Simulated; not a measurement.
Calculated with an electronic-structure code (gas phase, PBE0-D4/def2-TZVP geometries, no zero-point term in ΔE). CBS: MP2 limit from def2 TZ/QZ plus the TZ coupled-cluster correction, frozen cores. DFT in def2-TZVPP. Each species was taken in one conformer, which may not be the lowest.

Consider the redistribution: `C[SiH2]C[SiH2]F` + `FB(F)O[SiH3]` → `F[SiH2]C[SiH2]F` + `CB(F)O[SiH3]`.

```json
{"level": "PBE-D4", "ΔE (eV)": "0.01"}
{"level": "ωB97M-V", "ΔE (eV)": "-0.04"}
{"level": "SCS-MP2/def2-TZVPP", "ΔE (eV)": "-0.06"}
{"level": "MP2/CBS(def2)", "ΔE (eV)": "-0.09"}
```

What does CCSD(T)/CBS give? (Best estimate.)

The program gave: -0.07 eV. The listed levels differ from it by 0.08, 0.03, 0.01, -0.02 eV.

Largest T1 diagnostic among the species: 0.012.

The D4 term adds +0.05 eV with B3LYP and +0.03 eV with PBE0; it sums over pairs of atoms, weighted by their polarisabilities, and B3LYP, whose exchange is more repulsive, gets the larger term.

B3LYP here is the variant with VWN-RPA as its local correlation; programs differ in this.

CCSD(T)/CBS has its own doubt, a few kJ/mol and more with outer-core shells, so smaller differences from it don't rank the levels.

Wall-clock times of runs on species here (8 to 14 atoms): PBE-D4/def2-TZVPP single point (4 runs), 1.6 to 3.7 s each; CCSD(T)/def2-TZVPP single point (4 runs), 59 s to 15 min each. They ran on 2 to 4 threads of AMD EPYC 9B14 or Arm Neoverse V1 (where recorded). Some hosts were shared, so the times are rough. The program was a development build.
